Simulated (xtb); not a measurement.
F$_{3}$La, triplet, at a GFN2-xTB geometry of the parent state (such geometries of metal compounds can be far from the true shape) (another spin typed on purpose, not shown lowest).

Here is a job for xtb.
```
$ xtb mol.xyz --gfn 0 --chrg 0 --uhf 2 --json

# file mol.xyz
4

La     0.03101627    -0.05651823    -0.13480663
F     -1.70864996    -0.89419144     0.33144867
F     -0.05107305     1.90142145    -0.45924858
F      1.56328666    -0.64928125     0.98157523
```

### Question
What partial charges in atom order does GFN0-xTB run with xtb give?

### Answer
La1 1.11, F2 -0.37, F3 -0.37, F4 -0.37

### Question
What total energy does GFN0-xTB give?

### Answer
-12.8962 Eh
